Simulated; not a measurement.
`C[O][GeH]([Cl])[O][SiH3]` + `[F][In]([Cl])[SeH]` → `C[O][GeH]([Cl])[SeH]` + `[F][In]([Cl])[O][SiH3]`  (redistribution)

Calculated with an electronic-structure code (gas phase, PBE0-D4/def2-TZVP geometries, no zero-point term in ΔE). CCSD(T)/CBS is the MP2 limit (def2-TZVPP, def2-QZVPP) plus CCSD(T) − MP2 in def2-TZVPP, frozen cores. DFT in def2-TZVPP. B3LYP here is the variant with VWN-RPA as its local correlation; programs differ in this. def2 core potentials past Kr. For Ge, In, Se outer-core shells are correlated without core-valence functions, which leaves a few kJ/mol of doubt a bond. Scalar relativity is left out up to krypton. One conformer a species, not always the lowest.

```tsv
level	ΔE (kJ/mol)	difference from CCSD(T)/CBS
PBE0-D4	77.3	3.0
ωB97M-V	77.6	3.3
B2PLYP	75.9	1.6
PBE0	75.8	1.5
B3LYP	76.6	2.3
HF/def2-TZVPP	89.4	15.1
SCS-MP2/def2-TZVPP	75.4	1.1
HF/def2-QZVPP	89.2	14.9
SCS-MP2/def2-QZVPP	74.4	0.1
CCSD/CBS(def2)	76.6	2.3
CCSD(T)/CBS	74.3	0
```

Largest T1 diagnostic among the species: 0.015.

From PBE to PBE0 (25 % exact exchange), in def2-TZVPP and without D4, ΔE moves by +6.4 kJ/mol. In def2-TZVPP, CCSD(T) changes the Hartree–Fock value by −13.3 kJ/mol (the triples alone add −2.4 kJ/mol) and MP2 changes it by −14.1 kJ/mol.

CCSD(T)/CBS has its own doubt, a few kJ/mol and more with outer-core shells, so smaller differences from it don't rank the levels.

Wall times of runs on species here (5 to 13 atoms): PBE0-D4/def2-TZVPP single point (4 runs), 2.1 to 8.5 s each on 2 to 4 threads, plus one NVIDIA H100 GPU for one of the runs; PBE0-D4/def2-TZVP vibrational analysis (2 runs), 61 s to 2.3 min each on 4 threads. The processor was AMD EPYC 7R13 (where recorded). Some hosts and some GPUs were shared with other jobs. The program was a development build.
